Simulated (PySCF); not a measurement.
Level of theory: TPSSh-D3(BJ)/def2-TZVP // PBE-D3(BJ)/def2-SVP (PySCF 2.14.0). All species are isolated molecules in the gas phase. 

Reference species: [Au(CO)(H)] (neutral, multiplicity 1).

```json
{
  "coordination_number": "2",
  "HOMO": "-7.24 eV",
  "HOMO–LUMO gap": "4.57 eV"
}
```

Changed species: [Au(CNH)(CH3)] (L = CNH, X = CH3; the reference has L = CO, X = H).

Task: Predict the effect on the coordination number, HOMO and HOMO–LUMO gap.

Result: the coordination number is nearly the same; the HOMO goes up by 1.08 eV, to -6.16 eV; the HOMO–LUMO gap goes up by 0.11 eV, to 4.68 eV.
